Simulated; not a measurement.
The same substitution along the group B, Al, Ga, In.

Calculated with an electronic-structure code (gas phase, PBE0-D4/def2-TZVP geometries, no zero-point term in ΔE). CCSD(T)/CBS is the MP2 limit (def2-TZVPP, def2-QZVPP) plus CCSD(T) − MP2 in def2-TZVPP, frozen cores. This one scheme is used for every species. Functionals use def2-TZVPP. Elements past krypton have def2 core potentials. For Ga, In outer-core shells are correlated without core-valence functions, which leaves a few kJ/mol of doubt a bond. Scalar relativity is left out up to krypton. One conformer a species, not always the lowest.

```json
{"reaction": "`COB(F)F` + `CC[Si]S` → `CC[Si]SC` + `OB(F)F`", "B97M-V (kJ/mol)": "-37", "PBE-D4 (kJ/mol)": "-43", "B2PLYP (kJ/mol)": "-35", "revPBE-D4 (kJ/mol)": "-46"}
{"reaction": "`C[O][Al]([F])[F]` + `CC[Si]S` → `CC[Si]SC` + `[OH][Al]([F])[F]`", "B97M-V (kJ/mol)": "-44", "PBE-D4 (kJ/mol)": "-50", "B2PLYP (kJ/mol)": "-42", "revPBE-D4 (kJ/mol)": "-53"}
{"reaction": "`C[O][Ga]([F])[F]` + `CC[Si]S` → `CC[Si]SC` + `[OH][Ga]([F])[F]`", "B97M-V (kJ/mol)": "-45", "PBE-D4 (kJ/mol)": "-50", "B2PLYP (kJ/mol)": "-43", "revPBE-D4 (kJ/mol)": "-53"}
{"reaction": "`C[O][In]([F])[F]` + `CC[Si]S` → `CC[Si]SC` + `[OH][In]([F])[F]`", "B97M-V (kJ/mol)": "-46", "PBE-D4 (kJ/mol)": "-51", "B2PLYP (kJ/mol)": "-45", "revPBE-D4 (kJ/mol)": "-54"}
```

(1) Give the CCSD(T)/CBS values in the same order. (Estimate.)

Largest T1 diagnostic: 0.018, for `[OH][In]([F])[F]`.

Results:

(1) The calculation gave: -41, -50, -49, -51 kJ/mol.

Wall-clock times of runs on species here (5 to 13 atoms): revPBE-D4/def2-TZVPP single point (10 runs), 0.65 to 4.7 s each; B97M-V/def2-TZVPP single point (10 runs), 1.9 to 15 s each; PBE0-D4/def2-TZVP relaxation (10 runs), 7 s to 2 min each; PBE0-D4/def2-TZVP vibrational analysis (10 runs), 20 s to 6.8 min each. They ran on 2 to 4 threads of various AMD EPYC, Arm Neoverse and Intel Xeon processors (where recorded). Some hosts were shared, so the times are rough. The program was a development build.
